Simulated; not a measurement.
Species: Ge29H30(Cl)6 nanodot, groups spread as far apart as possible (charge 0, multiplicity 1).

Computed with PBE-D3(BJ)/def2-SVP. No frequencies were computed at this level.

Input:
```yaml
crystal:
  periodic: [false, false, false]
  atoms:
    - { symbol: Ge, position_ang: [0.003204, 0.0, 0.0] }
    - { symbol: Ge, position_ang: [-1.488426, -1.463874, 1.479569] }
    - { symbol: Ge, position_ang: [-1.488421, 1.46389, -1.479559] }
    - { symbol: Ge, position_ang: [1.492932, -1.489418, -1.453042] }
    - { symbol: Ge, position_ang: [1.492957, 1.489402, 1.453031] }
    - { symbol: Ge, position_ang: [-2.858913, -2.956508, -0.033819] }
    - { symbol: Ge, position_ang: [-2.923638, -0.029506, -2.934837] }
    - { symbol: Ge, position_ang: [-2.923618, 0.029537, 2.934857] }
    - { symbol: Ge, position_ang: [-2.858882, 2.956538, 0.033839] }
    - { symbol: Ge, position_ang: [-0.006904, -2.833865, -2.904404] }
    - { symbol: Ge, position_ang: [0.02468, -2.870782, 2.858338] }
    - { symbol: Ge, position_ang: [0.024691, 2.870782, -2.858338] }
    - { symbol: Ge, position_ang: [-0.006854, 2.833865, 2.904404] }
    - { symbol: Ge, position_ang: [2.940099, -2.914037, 0.062725] }
    - { symbol: Ge, position_ang: [2.827584, 0.036194, -2.890631] }
    - { symbol: Ge, position_ang: [2.827604, -0.036224, 2.89061] }
    - { symbol: Ge, position_ang: [2.940129, 2.914007, -0.062746] }
    - { symbol: Ge, position_ang: [-4.281385, -1.579441, -1.542835] }
    - { symbol: Ge, position_ang: [-4.281357, 1.579486, 1.542864] }
    - { symbol: Ge, position_ang: [-1.470131, -4.280511, -1.605507] }
    - { symbol: Ge, position_ang: [-1.521078, -1.544056, -4.312348] }
    - { symbol: Ge, position_ang: [-1.521031, 1.544072, 4.312358] }
    - { symbol: Ge, position_ang: [-1.470075, 4.280526, 1.605517] }
    - { symbol: Ge, position_ang: [1.53092, -4.288097, 1.568788] }
    - { symbol: Ge, position_ang: [1.520323, -1.563495, 4.256645] }
    - { symbol: Ge, position_ang: [1.520309, 1.563479, -4.256655] }
    - { symbol: Ge, position_ang: [1.530953, 4.288081, -1.568799] }
    - { symbol: Ge, position_ang: [4.279807, -1.498921, 1.593778] }
    - { symbol: Ge, position_ang: [4.279811, 1.498876, -1.593807] }
    - { symbol: H, position_ang: [0.837862, -3.742979, -3.807056] }
    - { symbol: H, position_ang: [-0.800418, -3.781736, 3.773775] }
    - { symbol: H, position_ang: [-0.800405, 3.781745, -3.773769] }
    - { symbol: H, position_ang: [0.837928, 3.74297, 3.80705] }
    - { symbol: H, position_ang: [3.740045, -0.800204, -3.796758] }
    - { symbol: H, position_ang: [3.74008, 0.800164, 3.796732] }
    - { symbol: H, position_ang: [-5.031759, -2.50873, -2.503122] }
    - { symbol: H, position_ang: [-5.467768, -0.891339, -0.865927] }
    - { symbol: H, position_ang: [-5.467753, 0.891396, 0.865966] }
    - { symbol: H, position_ang: [-5.031716, 2.508783, 2.503157] }
    - { symbol: H, position_ang: [-2.404994, -5.016046, -2.561497] }
    - { symbol: H, position_ang: [-0.74343, -5.446703, -0.949883] }
    - { symbol: H, position_ang: [-2.425856, -2.550417, -5.020535] }
    - { symbol: H, position_ang: [-0.817947, -0.901388, -5.500874] }
    - { symbol: H, position_ang: [-2.425795, 2.550443, 5.020552] }
    - { symbol: H, position_ang: [-0.817899, 0.901397, 5.500879] }
    - { symbol: H, position_ang: [-2.404924, 5.016071, 2.561514] }
    - { symbol: H, position_ang: [-0.743366, 5.446711, 0.949888] }
    - { symbol: H, position_ang: [0.849125, -5.474939, 0.901637] }
    - { symbol: H, position_ang: [2.458879, -5.000491, 2.550837] }
    - { symbol: H, position_ang: [0.83763, -0.870179, 5.419948] }
    - { symbol: H, position_ang: [2.493745, -2.493744, 4.965766] }
    - { symbol: H, position_ang: [0.837602, 0.87017, -5.419954] }
    - { symbol: H, position_ang: [2.493736, 2.493717, -4.965783] }
    - { symbol: H, position_ang: [0.849176, 5.47493, -0.901643] }
    - { symbol: H, position_ang: [2.458914, 5.000465, -2.550854] }
    - { symbol: H, position_ang: [5.006029, -2.438285, 2.553407] }
    - { symbol: H, position_ang: [5.456265, -0.800096, 0.926313] }
    - { symbol: H, position_ang: [5.456267, 0.800039, -0.926351] }
    - { symbol: H, position_ang: [5.006036, 2.438232, -2.553442] }
    - { symbol: Cl, position_ang: [-4.078561, -4.220345, 1.152655] }
    - { symbol: Cl, position_ang: [4.173384, 4.129973, 1.160552] }
    - { symbol: Cl, position_ang: [-4.078525, 4.220388, -1.152626] }
    - { symbol: Cl, position_ang: [4.173333, -4.130017, -1.160581] }
    - { symbol: Cl, position_ang: [-4.150163, 1.177694, -4.172095] }
    - { symbol: Cl, position_ang: [-4.150146, -1.177651, 4.172124] }
basis:
  gaussian: { orbitals: def2-svp }
hamiltonian:
  xc: pbe
  dispersion: d3bj
relax:
  max_steps: 150
  f_tol: 0.02
scf:
  lower_state_search: "off"
```

Output:

```
Functional definition: PBE
these checks for a lower state are left out or cut short: stability, starts, cluster_reference, orbital_swaps, neighbouring_geometries, increment
13089 factors; their error is unknown
mean field evaluation 1: about -1714159.0539 eV, gradient 1.0e2 eV
mean field evaluation 2: about -1714139.1105 eV, gradient 1.4e2 eV
mean field evaluation 4: about -1714171.7262 eV, gradient 1.2e1 eV
mean field evaluation 8: about -1714172.1001 eV, gradient 1.8e0 eV
mean field evaluation 16: about -1714171.1114 eV, gradient 4.1e-2 eV
mean field -1714171.11138463 eV, -62994.6264364743 hartree, gradient 2.1e-6 eV, S^2 0.000000; 0 other end points of the search recorded, 0 dependent functions left out
reference -1714171.11149540 eV, -62994.6264405451 hartree; 530, 530 occupied and 656, 656 virtual orbitals, 13089 factors
relax step   1: F+E_penalty+E_count = -1714176.37976525 eV  Δ(F+E_penalty+E_count) = +0.000e0 eV  max|allowed force component| = 1.244e0 eV/Å  Δτ_max = 0.0000 Å  (26 SCF iters, accepted)
these checks for a lower state are left out or cut short: stability, starts, cluster_reference, orbital_swaps, neighbouring_geometries, increment
13089 factors; their error is unknown
mean field evaluation 32: about -1714172.6063 eV, gradient 4.2e1 eV
mean field -1714172.18754517 eV, -62994.6659846448 hartree, gradient 8.7e-7 eV, S^2 0.000000; 0 other end points of the search recorded, 0 dependent functions left out
reference -1714172.18765366 eV, -62994.6659886318 hartree; 530, 530 occupied and 656, 656 virtual orbitals, 13089 factors
relax step   2: F+E_penalty+E_count = -1714177.63421698 eV  Δ(F+E_penalty+E_count) = -1.254e0 eV  max|allowed force component| = 2.986e-1 eV/Å  Δτ_max = 0.1902 Å  (28 SCF iters, accepted)
these checks for a lower state are left out or cut short: stability, starts, cluster_reference, orbital_swaps, neighbouring_geometries, increment
13089 factors; their error is unknown
mean field -1714172.29045888 eV, -62994.6697666538 hartree, gradient 3.0e-6 eV, S^2 0.000000; 0 other end points of the search recorded, 0 dependent functions left out
reference -1714172.29056686 eV, -62994.6697706219 hartree; 530, 530 occupied and 656, 656 virtual orbitals, 13089 factors
relax step   3: F+E_penalty+E_count = -1714177.73013122 eV  Δ(F+E_penalty+E_count) = -9.591e-2 eV  max|allowed force component| = 1.443e-1 eV/Å  Δτ_max = 0.0880 Å  (23 SCF iters, accepted)
these checks for a lower state are left out or cut short: stability, starts, cluster_reference, orbital_swaps, neighbouring_geometries, increment
13089 factors; their error is unknown
mean field -1714172.31211619 eV, -62994.6705625452 hartree, gradient 1.7e-6 eV, S^2 0.000000; 0 other end points of the search recorded, 0 dependent functions left out
reference -1714172.31222446 eV, -62994.6705665240 hartree; 530, 530 occupied and 656, 656 virtual orbitals, 13089 factors
relax step   4: F+E_penalty+E_count = -1714177.76355411 eV  Δ(F+E_penalty+E_count) = -3.342e-2 eV  max|allowed force component| = 5.889e-2 eV/Å  Δτ_max = 0.0346 Å  (23 SCF iters, accepted)
these checks for a lower state are left out or cut short: stability, starts, cluster_reference, orbital_swaps, neighbouring_geometries, increment
13089 factors; their error is unknown
mean field evaluation 64: about -1714172.3100 eV, gradient 1.1e-6 eV
mean field -1714172.30995467 eV, -62994.6704831109 hartree, gradient 1.1e-6 eV, S^2 0.000000; 0 other end points of the search recorded, 0 dependent functions left out
reference -1714172.31006307 eV, -62994.6704870946 hartree; 530, 530 occupied and 656, 656 virtual orbitals, 13089 factors
relax step   5: F+E_penalty+E_count = -1714177.76946391 eV  Δ(F+E_penalty+E_count) = -5.910e-3 eV  max|allowed force component| = 2.680e-2 eV/Å  Δτ_max = 0.0343 Å  (23 SCF iters, accepted)
these checks for a lower state are left out or cut short: stability, starts, cluster_reference, orbital_swaps, neighbouring_geometries, increment
13089 factors; their error is unknown
mean field -1714172.30790722 eV, -62994.6704078686 hartree, gradient 8.5e-7 eV, S^2 0.000000; 0 other end points of the search recorded, 0 dependent functions left out
reference -1714172.30801570 eV, -62994.6704118552 hartree; 530, 530 occupied and 656, 656 virtual orbitals, 13089 factors
relax step   6: F+E_penalty+E_count = -1714177.77115663 eV  Δ(F+E_penalty+E_count) = -1.693e-3 eV  max|allowed force component| = 9.496e-3 eV/Å  Δτ_max = 0.0192 Å  (24 SCF iters, accepted)
Total energy: -1714177.77126511 eV, -62994.8711825678 hartree
Atom 0 at     0.007816    -0.000000    -0.000000 Å, force     0.003574    -0.000000    -0.000000 eV/Å
Atom 1 at    -1.394178    -1.434700     1.424122 Å, force     0.000416    -0.000268    -0.006015 eV/Å
Atom 2 at    -1.394173     1.434715    -1.424113 Å, force     0.000416     0.000268     0.006015 eV/Å
Atom 3 at     1.420004    -1.404796    -1.441659 Å, force    -0.002122     0.003282    -0.006500 eV/Å
Atom 4 at     1.420028     1.404781     1.441649 Å, force    -0.002122    -0.003282     0.006500 eV/Å
Atom 5 at    -2.784818    -2.831218    -0.048362 Å, force    -0.009496    -0.007846     0.004958 eV/Å
Atom 6 at    -2.797288    -0.046597    -2.801660 Å, force    -0.001805     0.002494    -0.006130 eV/Å
Atom 7 at    -2.797268     0.046626     2.801679 Å, force    -0.001805    -0.002494     0.006130 eV/Å
Atom 8 at    -2.784788     2.831248     0.048382 Å, force    -0.009496     0.007846    -0.004958 eV/Å
Atom 9 at     0.022648    -2.851754    -2.856149 Å, force     0.004800    -0.006420    -0.002213 eV/Å
Atom 10 at    -0.000961    -2.855369     2.863695 Å, force    -0.001961     0.001132     0.003403 eV/Å
Atom 11 at    -0.000950     2.855369    -2.863695 Å, force    -0.001961    -0.001132    -0.003403 eV/Å
Atom 12 at     0.022698     2.851754     2.856149 Å, force     0.004800     0.006420     0.002213 eV/Å
Atom 13 at     2.795719    -2.786288     0.056523 Å, force     0.003688    -0.005962    -0.006373 eV/Å
Atom 14 at     2.844950     0.009633    -2.861348 Å, force     0.003359     0.000331     0.000378 eV/Å
Atom 15 at     2.844970    -0.009663     2.861327 Å, force     0.003359    -0.000331    -0.000378 eV/Å
Atom 16 at     2.795747     2.786259    -0.056543 Å, force     0.003688     0.005962     0.006372 eV/Å
Atom 17 at    -4.278830    -1.531998    -1.511553 Å, force     0.003245    -0.001134    -0.004373 eV/Å
Atom 18 at    -4.278803     1.532043     1.511582 Å, force     0.003245     0.001134     0.004373 eV/Å
Atom 19 at    -1.479893    -4.283092    -1.543175 Å, force    -0.002940     0.008419    -0.002524 eV/Å
Atom 20 at    -1.501624    -1.537152    -4.266919 Å, force    -0.001982    -0.007494     0.009426 eV/Å
Atom 21 at    -1.501577     1.537168     4.266929 Å, force    -0.001982     0.007494    -0.009426 eV/Å
Atom 22 at    -1.479837     4.283107     1.543185 Å, force    -0.002940    -0.008419     0.002524 eV/Å
Atom 23 at     1.511452    -4.269903     1.538768 Å, force     0.003121     0.005152     0.002693 eV/Å
Atom 24 at     1.518913    -1.529852     4.263482 Å, force     0.004068    -0.001955    -0.002489 eV/Å
Atom 25 at     1.518898     1.529836    -4.263492 Å, force     0.004068     0.001955     0.002489 eV/Å
Atom 26 at     1.511485     4.269887    -1.538778 Å, force     0.003121    -0.005152    -0.002693 eV/Å
Atom 27 at     4.278328    -1.504423     1.539330 Å, force    -0.004191    -0.007459    -0.001158 eV/Å
Atom 28 at     4.278333     1.504378    -1.539359 Å, force    -0.004191     0.007459     0.001158 eV/Å
Atom 29 at     0.949580    -3.728117    -3.752520 Å, force     0.000549     0.000282     0.001797 eV/Å
Atom 30 at    -0.937931    -3.733791     3.744248 Å, force     0.001103     0.001059     0.000216 eV/Å
Atom 31 at    -0.937918     3.733802    -3.744241 Å, force     0.001103    -0.001059    -0.000216 eV/Å
Atom 32 at     0.949646     3.728106     3.752513 Å, force     0.000549    -0.000282    -0.001797 eV/Å
Atom 33 at     3.720278    -0.916528    -3.759966 Å, force    -0.000017     0.001481     0.000622 eV/Å
Atom 34 at     3.720314     0.916488     3.759939 Å, force    -0.000017    -0.001481    -0.000622 eV/Å
Atom 35 at    -4.947968    -2.517833    -2.512232 Å, force    -0.002600    -0.000363    -0.001527 eV/Å
Atom 36 at    -5.377248    -0.769919    -0.730655 Å, force    -0.001655     0.003941     0.003898 eV/Å
Atom 37 at    -5.377235     0.769975     0.730693 Å, force    -0.001655    -0.003941    -0.003898 eV/Å
Atom 38 at    -4.947924     2.517886     2.512267 Å, force    -0.002600     0.000363     0.001527 eV/Å
Atom 39 at    -2.488424    -4.956636    -2.520150 Å, force     0.000855    -0.001614    -0.001775 eV/Å
Atom 40 at    -0.732143    -5.388378    -0.755579 Å, force     0.000077     0.000283     0.002766 eV/Å
Atom 41 at    -2.514985    -2.517157    -4.929485 Å, force     0.000623     0.000967    -0.003523 eV/Å
Atom 42 at    -0.770703    -0.747023    -5.382147 Å, force     0.003185     0.003850     0.001418 eV/Å
Atom 43 at    -2.514925     2.517184     4.929503 Å, force     0.000623    -0.000967     0.003523 eV/Å
Atom 44 at    -0.770657     0.747032     5.382152 Å, force     0.003185    -0.003850    -0.001418 eV/Å
Atom 45 at    -2.488355     4.956662     2.520168 Å, force     0.000855     0.001614     0.001775 eV/Å
Atom 46 at    -0.732081     5.388386     0.755583 Å, force     0.000077    -0.000283    -0.002766 eV/Å
Atom 47 at     0.781448    -5.389466     0.753951 Å, force    -0.002953     0.000026    -0.001474 eV/Å
Atom 48 at     2.532361    -4.926748     2.514682 Å, force    -0.000387    -0.002381     0.000128 eV/Å
Atom 49 at     0.765402    -0.773909     5.389824 Å, force    -0.000157     0.001362    -0.001802 eV/Å
Atom 50 at     2.516458    -2.525618     4.929704 Å, force    -0.001388    -0.000286     0.001229 eV/Å
Atom 51 at     0.765373     0.773900    -5.389829 Å, force    -0.000157    -0.001362     0.001802 eV/Å
Atom 52 at     2.516449     2.525591    -4.929721 Å, force    -0.001388     0.000286    -0.001229 eV/Å
Atom 53 at     0.781499     5.389457    -0.753956 Å, force    -0.002953    -0.000026     0.001474 eV/Å
Atom 54 at     2.532396     4.926721    -2.514700 Å, force    -0.000387     0.002381    -0.000128 eV/Å
Atom 55 at     4.945758    -2.522645     2.510405 Å, force     0.002090     0.000168     0.000814 eV/Å
Atom 56 at     5.388747    -0.757699     0.757170 Å, force    -0.000003     0.002327    -0.001526 eV/Å
Atom 57 at     5.388750     0.757642    -0.757208 Å, force    -0.000003    -0.002327     0.001526 eV/Å
Atom 58 at     4.945766     2.522593    -2.510439 Å, force     0.002090    -0.000168    -0.000814 eV/Å
Atom 59 at    -3.995847    -4.134534     1.266457 Å, force     0.002128     0.001332    -0.002147 eV/Å
Atom 60 at     4.032978     4.026781     1.306854 Å, force    -0.003779    -0.001969    -0.005000 eV/Å
Atom 61 at    -3.995813     4.134576    -1.266429 Å, force     0.002128    -0.001332     0.002147 eV/Å
Atom 62 at     4.032927    -4.026824    -1.306882 Å, force    -0.003779     0.001969     0.005000 eV/Å
Atom 63 at    -4.026546     1.267107    -4.088909 Å, force     0.002341    -0.002366    -0.001016 eV/Å
Atom 64 at    -4.026531    -1.267065     4.088937 Å, force     0.002341     0.002366     0.001016 eV/Å
Dipole moment:     0.481936    -0.000003    -0.000002 e Å
Checks for a lower state left out: stability, starts, cluster_reference, orbital_swaps, neighbouring_geometries, increment
```

Cost: about 60 core-minutes (a rough figure).
